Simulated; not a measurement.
Consider the redistribution: `C=C(F)BS` + `OB(S)Cl` → `C=C(F)BO` + `SB(S)Cl`.

Isolated molecules relaxed with PBE0-D4/def2-TZVP; ΔE leaves out vibrations. CBS: MP2 limit from def2 TZ/QZ plus the TZ coupled-cluster correction, frozen cores. DFT in def2-TZVPP. HSE06 is defined as in plane-wave codes. Each species was taken in one conformer, which may not be the lowest.

```tsv
level	ΔE (kJ/mol)	difference from CCSD(T)/CBS
revPBE-D4	7.2	1.8
PBE0-D4	8.1	2.7
r2SCAN0-D4	9.8	4.4
HSE06-D4	8.2	2.8
PBE0	9.0	3.6
r2SCAN0	9.9	4.5
CAM-B3LYP	8.9	3.5
HF/def2-TZVPP	12.0	6.6
CCSD(T)/def2-TZVPP	7.7	2.3
HF/CBS(def2)	11.8	6.4
CCSD(T)/CBS	5.4	0
```

Largest T1 diagnostic among the species: 0.014.

In def2-TZVPP, CCSD(T) changes the Hartree–Fock value by −4.4 kJ/mol (the triples alone add −0.7 kJ/mol) and MP2 changes it by −6.2 kJ/mol. Leaving LDA and LC-ωPBE aside and taking each functional with its dispersion term where it has one, the values, not all of them listed here, spread over 4.1 kJ/mol, from BLYP-D4 to B97M-V.

CCSD(T)/CBS has its own doubt, a few kJ/mol and more with outer-core shells, so smaller differences from it don't rank the levels.

Wall-clock times of runs on species here (6 to 9 atoms): revPBE-D4/def2-TZVPP single point (4 runs), 1.1 to 2.9 s each; PBE0-D4/def2-TZVP vibrational analysis (4 runs), 47 s to 2.9 min each. They ran on 2 to 4 threads of Arm Neoverse V1 or Arm Neoverse V2 (where recorded). Some hosts were shared, and the program was a development build.
